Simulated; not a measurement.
Geometry optimisation, DFT PBE, scalar-relativistic, plane waves, PAW.

Input file:

```yaml
crystal:
  lattice:
    - [12.006673, 0.0, 0.0]
    - [4.002224, 6.932056, 0.0]
    - [0.0, 0.0, 18.884753]
  atoms:
    - { symbol: H, position: [0.1111111, 0.1666667, 0.0529528] }
    - { symbol: H, position: [0.4444444, 0.1666667, 0.0529528] }
    - { symbol: H, position: [0.7777778, 0.1666667, 0.0529528] }
    - { symbol: H, position: [0.1111111, 0.6666667, 0.0529528] }
    - { symbol: H, position: [0.4444444, 0.6666667, 0.0529528] }
    - { symbol: H, position: [0.7777778, 0.6666667, 0.0529528] }
    - { symbol: Ge, position: [0.1111111, 0.1666667, 0.1350296] }
    - { symbol: Ge, position: [0.4444444, 0.1666667, 0.1350296] }
    - { symbol: Ge, position: [0.7777778, 0.1666667, 0.1350296] }
    - { symbol: Ge, position: [0.1111111, 0.6666667, 0.1350296] }
    - { symbol: Ge, position: [0.4444444, 0.6666667, 0.1350296] }
    - { symbol: Ge, position: [0.7777778, 0.6666667, 0.1350296] }
    - { symbol: Ge, position: [-0.1111111, 0.3333333, 0.1782894] }
    - { symbol: Ge, position: [0.2222222, 0.3333333, 0.1782894] }
    - { symbol: Ge, position: [0.5555556, 0.3333333, 0.1782894] }
    - { symbol: Ge, position: [-0.1111111, 0.8333333, 0.1782894] }
    - { symbol: Ge, position: [0.2222222, 0.8333333, 0.1782894] }
    - { symbol: Ge, position: [0.5555556, 0.8333333, 0.1782894] }
    - { symbol: Ge, position: [-0.1111111, 0.3333333, 0.3080688] }
    - { symbol: Ge, position: [0.2222222, 0.3333333, 0.3080688] }
    - { symbol: Ge, position: [0.5555556, 0.3333333, 0.3080688] }
    - { symbol: Ge, position: [-0.1111111, 0.8333333, 0.3080688] }
    - { symbol: Ge, position: [0.2222222, 0.8333333, 0.3080688] }
    - { symbol: Ge, position: [0.5555556, 0.8333333, 0.3080688] }
    - { symbol: Ge, position: [0.0, 0.0, 0.3513286] }
    - { symbol: Ge, position: [0.3333333, 0.0, 0.3513286] }
    - { symbol: Ge, position: [0.6666667, 0.0, 0.3513286] }
    - { symbol: Ge, position: [0.0, 0.5, 0.3513286] }
    - { symbol: Ge, position: [0.3333333, 0.5, 0.3513286] }
    - { symbol: Ge, position: [0.6666667, 0.5, 0.3513286] }
    - { symbol: Cl, position: [0.3333333, 0.0, 0.4704723] }
    - { symbol: Cl, position: [0.6666667, 0.0, 0.4704723] }
    - { symbol: Cl, position: [0.0, 0.5, 0.4704723] }
    - { symbol: Cl, position: [0.3333333, 0.5, 0.4704723] }
    - { symbol: Cl, position: [0.6666667, 0.5, 0.4704723] }
    - { symbol: O, position: [0.3333996, 0.2340431, 0.4540569] }
    - { symbol: H, position: [0.3621001, 0.2163475, 0.503303] }
basis:
  ecutwfc: 420.0
kpoints:
  mp_grid: { grid: [1, 2, 1] }
hamiltonian:
  xc: pbe
  pseudopotentials: { kind: paw, paw: { folder: soft_1 } }
scf:
  occupations: { method: gaussian, width: 0.05 }
  lower_state_search: "off"
relax:
  f_tol: 0.03
  max_steps: 60
  adjacent_minimum: "off"
  constraints: [{ sites: [0, 1, 2, 3, 4, 5, 6, 7, 8, 9, 10, 11] }]
```

Command:

```bash
$ dft run input.yaml --threads 4 --pin off --max-ram 10240MiB --backend cpu --events-out ev --progress --plain --runs-dir out
```

**Question.** Where does it end, and by what steps?

**Answer.** The forces met the threshold. Limits of this set-up: coarse k mesh, thin slab, slab without dipole correction, a typed lattice constant that wasn't relaxed here. After 42 steps the energy has fallen by 4.260 eV; O36 moved furthest, 1.79 Å. Parted: Cl31–O36 (1.90 → 3.59 Å). Joined: Ge29–O36 (2.88 → 1.82 Å).

```csv
step,energy less start (eV),largest force component (eV/Å),accepted
0,0.0000,2.690,yes
2,-1.5811,0.874,yes
4,-2.0486,1.136,yes
6,-2.1781,0.200,yes
8,-2.2282,0.191,yes
10,-2.6917,1.022,yes
12,-3.7011,1.121,yes
14,-3.9333,0.331,yes
16,-3.9487,0.154,no
18,-3.9608,0.066,yes
20,-3.9636,0.102,yes
22,-3.9658,0.076,yes
24,-3.9522,0.862,no
26,-3.9977,0.203,yes
28,-4.0623,0.585,yes
30,-4.1408,1.786,yes
32,-4.2314,0.383,yes
34,-4.2434,0.173,yes
36,-4.2494,0.259,yes
38,-4.2561,0.134,yes
40,-4.2585,0.088,yes
42,-4.2596,0.011,yes
```

```xyz
37
Lattice="12.0067 0.0000 0.0000 4.0022 6.9321 0.0000 0.0000 0.0000 18.8848" Properties=species:S:1:pos:R:3
H 2.001 1.155 1.000
H 6.003 1.155 1.000
H 10.006 1.155 1.000
H 4.002 4.621 1.000
H 8.004 4.621 1.000
H 12.007 4.621 1.000
Ge 2.001 1.155 2.550
Ge 6.003 1.155 2.550
Ge 10.006 1.155 2.550
Ge 4.002 4.621 2.550
Ge 8.004 4.621 2.550
Ge 12.007 4.621 2.550
Ge -0.005 2.318 3.367
Ge 4.009 2.324 3.402
Ge 8.011 2.315 3.379
Ge 2.010 5.780 3.419
Ge 6.006 5.777 3.436
Ge 10.009 5.782 3.377
Ge -0.074 2.026 5.784
Ge 3.926 2.360 5.877
Ge 7.843 2.401 5.820
Ge 2.099 5.856 5.888
Ge 5.812 5.886 5.922
Ge 9.998 5.760 5.838
Ge -0.067 -0.021 7.406
Ge 3.949 -0.006 6.641
Ge 8.017 0.051 6.612
Ge 1.806 3.455 6.574
Ge 5.796 3.573 7.071
Ge 9.978 3.393 6.570
Cl 3.960 -0.049 8.828
Cl 8.212 -0.207 8.775
Cl 1.662 3.175 8.742
Cl 4.744 4.621 8.904
Cl 9.954 3.377 8.754
O 6.527 2.395 8.256
H 6.163 2.541 9.151
```

Whether the end is a true minimum wasn't checked by a vibrational analysis.

The run took 9.4 min on 4 threads of Arm Neoverse V1 (shared host), peak memory 3.5 GiB.
